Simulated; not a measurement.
The same path of BH5N2 + H2S (11 atoms, charge 0, multiplicity 1) was run 3 times with different band settings. Lost on the way: B1–H2, S9–H11. Made: B1–S9, H2–H11.

Level of theory: RKS PBE-D4/6-31G*.

Relaxed end points:

```xyz
11
Properties=species:S:1:pos:R:3
B -0.088 -0.545 -0.307
H -0.103 -1.570 0.329
N 1.153 0.109 -0.529
H 2.034 -0.302 -0.237
H 1.268 0.946 -1.097
N -1.331 0.008 -0.749
H -2.191 -0.527 -0.677
H -1.395 0.769 -1.424
S -0.592 2.761 1.305
H -1.281 1.716 0.748
H 0.563 2.046 1.219
```

```xyz
11
Properties=species:S:1:pos:R:3
B -0.123 0.829 -0.685
H -0.012 -0.618 2.818
N 1.189 0.431 -1.060
H 1.381 -0.330 -1.705
H 2.022 0.837 -0.645
N -1.291 0.096 -1.041
H -1.249 -0.772 -1.571
H -2.220 0.502 -1.009
S -0.253 2.404 0.307
H -1.450 2.121 0.885
H 0.043 -0.089 2.287
```

Common settings: climbing image yes; spring 5.0 eV/Å²; optimiser quadratic models (default); start path through a guess of the saddle point; iteration limit 60; end points relaxed.

| run | movable images | force threshold |
| --- | --- | --- |
| 1 | 5 | 0.05 eV/Å |
| 2 | 1 | 0.05 eV/Å |
| 3 | 5 | 0.5 eV/Å |

Task: What does each run give, and how far can it be trusted?

Result: Run 1: converged after 27 iterations, highest image 1.796 eV above the first end. A structure lower than the last end lies on the path between it and the top, so the climb from that side starts below the end, which may itself be a saddle point or a shallow side well. Neighbouring images differ by up to 2.0 eV, so the band resolves the path poorly. A vibrational analysis at the climbing image gives one clearly imaginary mode, 807i cm⁻¹: a first-order saddle point.
Run 2: converged after 20 iterations, highest image 1.798 eV above the first end. Neighbouring images differ by up to 2.0 eV, so the band resolves the path poorly. Another band between the same ends (5 images) ends at a top of the same energy, where a vibrational analysis finds 1 clearly imaginary mode. So few images can step over the top or miss a turn of the path.
Run 3: converged after 6 iterations, highest image 1.872 eV above the first end. The threshold of 0.5 eV/Å is loose, so the images may lie well off the minimum-energy path. Neighbouring images differ by up to 1.3 eV, so the band resolves the path poorly. The order of the point at the top wasn't checked.
The orbitals stay closed-shell, which can raise the energy where a bond breaks towards radicals; this wasn't checked here.

Wall times: PBE-D4/6-31G* relaxation (2 runs, 11 atoms), 26 to 41 s each; PBE-D4/6-31G* path search (3 runs, 11 atoms), 27 s to 2.8 min each; PBE-D4/6-31G* vibrational analysis, 53 s. They ran on one thread of Intel Xeon 6975P-C (Granite Rapids). Launch command: `dft run input.yaml --threads 1 --pin off --max-ram 2048MiB --backend cpu --events-out ev --progress --plain --runs-dir out`. The times give a sense of scale, and aren't a controlled comparison. The hosts were shared, and the program was a development build.
